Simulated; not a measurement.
The numbers below are computed, except where a source is named.
Problem. Neutral francium, [Rn] 7s1. Code: a radial shooting solver on a logarithmic mesh with Libxc functionals. Model: non-relativistic Kohn-Sham, r2SCAN, spin-polarised, spherical densities, point nucleus; meta-GGA in the generalised Kohn-Sham scheme. Every spin shell is full or empty, so the densities are truly spherical. Functionals are evaluated on that one density, not self-consistently. Rank these exchange functionals by their error against the exact value of the orbitals, and give that value: LDA, PBE, PBEsol, AM05, B86b, G96, EV93, revTPSS, TASK.

Solution. Exact: -394.372 hartree. From best to worst, with 100 (|E| - |E exact|)/|E exact| (equal figures are ties): B86b -0.06, PBE -0.39, G96 +0.42, EV93 -0.59, revTPSS -0.94, PBEsol -1.79, TASK -1.80, AM05 -3.54, LDA -3.72.

The run behind this needed 0.3 s on one thread (processor not recorded).
